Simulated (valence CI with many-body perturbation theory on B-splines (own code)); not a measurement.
Results of a calculation; reference values are marked as such.
## Ladder of approximations for At LXIII

Level of theory: valence CI with perturbative core correlation (CI+MBPT): five valence electrons over a frozen Dirac-Fock core [Ar], a basis of 7 s, 7 p, 8 d, 6 f, 4 g, 1 h functions for each j, with the one-electron correlation potential Σ1 (screened to all orders), the two-electron term Σ2, the three-electron term Σ3, Breit, model QED; selected single and double excitations, second order for the rest (own B-spline code, finite nucleus).

The last digits are not significant, and no measured levels were compared; by estimate large intervals hold to a few tenths of a per cent, small ones and those within an open d or f shell to about a per cent. The list stops below the first excitations out of the core. Only levels of the ground parity were solved; by the run's estimate the other parity begins above the list, which can be wrong where configurations are misplaced.

Each rung adds one term. CI alone is the Dirac-Coulomb CI over the frozen core; QED comes last and gives the full result, which names the levels. Energies are above (3d3/2^4 3d5/2) J=5/2 on the same rung, in cm⁻¹.

Levels are named by their leading jj configuration (3d3/2^4 stands for four electrons in 3d with j = 3/2), which in mixed levels can hold well under half, so a name can repeat and another be missing. Letters in brackets count levels of one name in rising energy.

| Level | CI alone | Σ1 | Σ2 | Σ3 | Breit | QED | Full |
| --- | --- | --- | --- | --- | --- | --- | --- |
| (3d3/2^3 3d5/2^2) J=5/2 [a] | 992778 | +3048 | +7567 | +1739 | -21504 | +2855 | 986483 |
| (3d3/2^3 3d5/2^2) J=7/2 [a] | 1109850 | +3069 | +5723 | +1254 | -31006 | +2840 | 1091730 |
| (3d3/2^3 3d5/2^2) J=11/2 | 1133970 | +3078 | +9155 | -185 | -50694 | +2843 | 1098170 |
| (3d3/2^3 3d5/2^2) J=3/2 [a] | 1123890 | +3080 | +3598 | +433 | -18922 | +2839 | 1114920 |
| (3d3/2^3 3d5/2^2) J=9/2 | 1185690 | +3109 | +5726 | +795 | -39206 | +2856 | 1158980 |
| (3d3/2^3 3d5/2^2) J=5/2 [b] | 1221850 | +3133 | +1775 | +1821 | -30567 | +2864 | 1200880 |
| (3d3/2^3 3d5/2^2) J=7/2 [b] | 1263640 | +3134 | +2200 | -32 | -31491 | +2851 | 1240300 |
| (3d3/2^3 3d5/2^2) J=1/2 | 1264630 | +3197 | -53 | +1457 | -22064 | +2911 | 1250080 |
| (3d3/2^3 3d5/2^2) J=3/2 [b] | 1437980 | +3262 | -2255 | +1032 | -16944 | +2915 | 1425990 |
| (3d3/2^2 3d5/2^3) J=5/2 [a] | 2083400 | +6091 | +12212 | +1870 | -42471 | +5679 | 2066780 |
| (3d3/2^2 3d5/2^3) J=11/2 | 2194250 | +6144 | +14755 | +663 | -71759 | +5698 | 2149750 |
| (3d3/2^2 3d5/2^3) J=7/2 [a] | 2181020 | +6140 | +10820 | +1768 | -53031 | +5700 | 2152420 |
| (3d3/2^2 3d5/2^3) J=9/2 [a] | 2210130 | +6146 | +11838 | +1274 | -63904 | +5697 | 2171180 |
| (3d3/2^2 3d5/2^3) J=13/2 | 2254520 | +6166 | +15868 | -170 | -88616 | +5696 | 2193460 |
| (3d3/2^2 3d5/2^3) J=1/2 [a] | 2248390 | +6173 | +6878 | +2050 | -39607 | +5698 | 2229580 |
| (3d3/2^2 3d5/2^3) J=3/2 [a] | 2259890 | +6172 | +8020 | +973 | -41259 | +5702 | 2239500 |
| (3d3/2^2 3d5/2^3) J=5/2 [b] | 2276160 | +6174 | +7547 | +1482 | -51374 | +5696 | 2245690 |
| (3d3/2^2 3d5/2^3) J=9/2 [b] | 2331640 | +6192 | +10360 | +286 | -60168 | +5705 | 2294020 |
| (3d3/2^2 3d5/2^3) J=7/2 [b] | 2360410 | +6204 | +6610 | +1114 | -63206 | +5701 | 2316840 |
| (3d3/2^2 3d5/2^3) J=3/2 [b] | 2377100 | +6188 | +3486 | +675 | -52891 | +5676 | 2340230 |
| (3d3/2^2 3d5/2^3) J=5/2 [c] | 2367820 | +6209 | +6183 | +1375 | -43044 | +5696 | 2344240 |
| (3d3/2^2 3d5/2^3) J=7/2 [c] | 2441870 | +6237 | +5532 | +897 | -56029 | +5703 | 2404210 |
| (3d3/2^2 3d5/2^3) J=1/2 [b] | 2434150 | +6226 | +2433 | +1578 | -42512 | +5691 | 2407570 |

The middle columns are the shifts that each term adds.

Problem. How does the ionisation energy move along the ladder, and which term matters most?

Solution. CI alone 6749.1, + Σ1 6751.3, + Σ2 6762.6, + Σ3 6762.9, + Breit 6759.2, + QED 6759.3 eV. The largest step is Σ2, 11.3 eV. NIST lists 6759 ± 15 eV (theoretical).

Time and hardware: the calculation behind this took 91 s (wall time) on one thread of Arm Neoverse V2. The host was shared with other jobs.
